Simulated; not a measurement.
`BB(C)[SiH2]F` + `CO[SiH](N)[SiH3]` → `BO[SiH](N)[SiH3]` + `CB(C)[SiH2]F`  (redistribution)

Calculated with an electronic-structure code (gas phase, PBE0-D4/def2-TZVP geometries, no zero-point term in ΔE). CCSD(T)/CBS is the MP2 limit (def2-TZVPP, def2-QZVPP) plus CCSD(T) − MP2 in def2-TZVPP, frozen cores. DFT in def2-TZVPP. B3LYP here is the variant with VWN-RPA as its local correlation; programs differ in this. One conformer a species, not always the lowest.

```csv
level,ΔE (kJ/mol),difference from CCSD(T)/CBS
PBE-D4,-223.5,19.9
r2SCAN-D4,-232.7,10.7
B3LYP-D4,-234.3,9.1
ωB97X-V,-235.2,8.2
B2PLYP,-241.9,1.5
PBE,-223.7,19.7
r2SCAN,-232.8,10.6
PBE0,-231.6,11.8
B3LYP,-234.6,8.8
HF/def2-TZVPP,-245.1,-1.7
MP2/def2-TZVPP,-252.6,-9.2
CCSD/def2-TZVPP,-242.9,0.5
MP2/def2-QZVPP,-253.3,-9.9
SCS-MP2/def2-QZVPP,-249.1,-5.7
HF/CBS(def2),-245.9,-2.5
CCSD/CBS(def2),-243.6,-0.2
CCSD(T)/CBS,-243.4,0
```

Largest T1 diagnostic among the species: 0.013.

From PBE to PBE0 (25 % exact exchange), in def2-TZVPP and without D4, ΔE moves by −7.9 kJ/mol.

CCSD(T)/CBS has its own doubt, a few kJ/mol and more with outer-core shells, so smaller differences from it don't rank the levels.

Wall-clock times of runs on species here: CCSD(T)/def2-TZVPP single point (4 runs), 3.6 s to 4.7 min each. They ran on 2 to 4 threads of various AMD EPYC, Arm Neoverse and Intel Xeon processors, plus one NVIDIA H100 GPU for one of the runs. Shared hosts and GPUs; development build.
